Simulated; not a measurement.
CH3 (SMILES [CH3-]) at its CCSD(T)/cc-pVTZ minimum, average atomic masses, point group C3v.
(charge -1, multiplicity 1):
```xyz
4

C      0.001     0.001     0.099
H      0.994    -0.139    -0.396
H     -0.618    -0.798    -0.382
H     -0.383     0.928    -0.396
```

Cores are frozen in the correlated methods. cc-pVTZ lacks the diffuse functions that this weakly bound anion needs, so the geometry and frequencies, above all the lowest (umbrella) mode, are those of this basis and not converged values.

Run with an electronic-structure code (Gaussian orbitals). Values without a source in brackets are computed.

Harmonic frequencies (cm⁻¹): 1040 1455 1455 2771 2814 2814.

Q: Work out the rotational constants, the zero-point energy, and the ideal-gas entropy and heat capacity at 298.15 K and 1 bar (rigid rotor, harmonic oscillator).

A: 
Principal moments 2.109, 2.109, 3.058 u Å² give 16.8576/I = 7.994, 7.994, 5.512 cm⁻¹. Zero point: Σω/2 = 6174 cm⁻¹ = 17.65 kcal/mol. Translation R(1.5 ln M + 2.5 ln T − 1.1517) with M = 15.035 u: 142.66 J/(mol K). Rotation with σ = 3: q = 93.9, S = R(ln q + 3/2) = 50.24. Vibration, summed over R(u/(eᵘ − 1) − ln(1 − e⁻ᵘ)) with u = 1.43878ω/T: 0.45, of which the lowest mode gives 0.33. S° = 193.3 J/(mol K); C_p = 4R + 2.14 = 35.40 J/(mol K).

The program is a quantum-chemistry and plane-wave code.
